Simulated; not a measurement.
Pr(fmdH)3 (C3H9N6Pr). Charge 0, multiplicity 3. Geometry PBE-D4/def2-SVP.

```xyz
19

Pr    0.007    0.002    0.009
N    -1.610    1.821   -0.413
C    -0.937    2.274   -1.471
N     0.202    1.669   -1.807
H    -2.477    2.328   -0.225
H    -1.324    3.139   -2.068
H     0.653    2.064   -2.635
N    -1.503   -1.858    0.621
C    -1.165   -2.578   -0.447
N    -0.251   -2.087   -1.284
H    -2.216   -2.296    1.208
H    -1.641   -3.574   -0.642
H    -0.052   -2.691   -2.084
N     0.862    0.688    2.208
C     2.105    0.305    1.922
N     2.347   -0.223    0.723
H     0.749    1.084    3.143
H     2.929    0.426    2.671
H     3.321   -0.493    0.571
```

In the def2 sets Pr takes a core potential; there is no spin–orbit coupling. With an open 4f shell the SCF may have ended on a state above the lowest. No other spin state of charge 0 was run.

**Question.** Estimate the α-spin orbital energies around the gap (eV) with PBE-D4/def2-SVP, PBE-D4/def2-TZVP, r2SCAN-D4/def2-TZVP, PBE0-D4/def2-SVP, PBE0-D4/def2-TZVP.

**Answer.** 
```tsv
orbital	PBE-D4/def2-SVP	PBE-D4/def2-TZVP	r2SCAN-D4/def2-TZVP	PBE0-D4/def2-SVP	PBE0-D4/def2-TZVP
HOMO−9	-7.60	-7.85	-8.25	-9.26	-9.48
HOMO−8	-6.77	-7.04	-7.41	-8.35	-8.57
HOMO−7	-6.43	-6.62	-6.90	-7.97	-8.13
HOMO−6	-5.76	-5.98	-6.29	-7.26	-7.45
HOMO−5	-5.70	-5.92	-6.22	-7.26	-7.45
HOMO−4	-4.86	-5.14	-5.35	-6.66	-6.91
HOMO−3	-4.79	-5.08	-5.29	-6.58	-6.84
HOMO−2	-4.62	-4.89	-5.11	-6.04	-6.28
HOMO−1	-3.47	-3.78	-4.18	-6.00	-6.23
HOMO	-3.34	-3.66	-4.16	-5.81	-6.03
LUMO	-2.76	-3.06	-2.72	-0.37	-0.64
LUMO+1	-2.59	-2.91	-2.52	-0.24	-0.53
LUMO+2	-2.26	-2.61	-1.81	0.20	-0.11
LUMO+3	-2.25	-2.52	-1.54	0.30	0.04
LUMO+4	-1.77	-2.09	-0.89	0.44	0.21
LUMO+5	-0.46	-0.71	-0.52	0.47	0.24
β HOMO	-4.63	-4.90	-5.12	-5.84	-6.06
β LUMO	-1.57	-1.89	-0.94	0.48	0.25
```

Wall-clock times with 19 atoms in the input: PBE-D4/def2-SVP single point, 43 s; PBE-D4/def2-TZVP single point, 1.7 min; PBE0-D4/def2-SVP single point, 2 min; r2SCAN-D4/def2-TZVP single point, 5.3 min; PBE0-D4/def2-TZVP single point, 9.6 min. They ran on 4 threads of Arm Neoverse V2. Launch command: `dft run in.yaml --threads 4 --pin off --events-out ev --progress --plain --max-ram 6963MiB`. Each time covers all that its run computed. The hosts were shared, so the times are rough. The program was a development build.
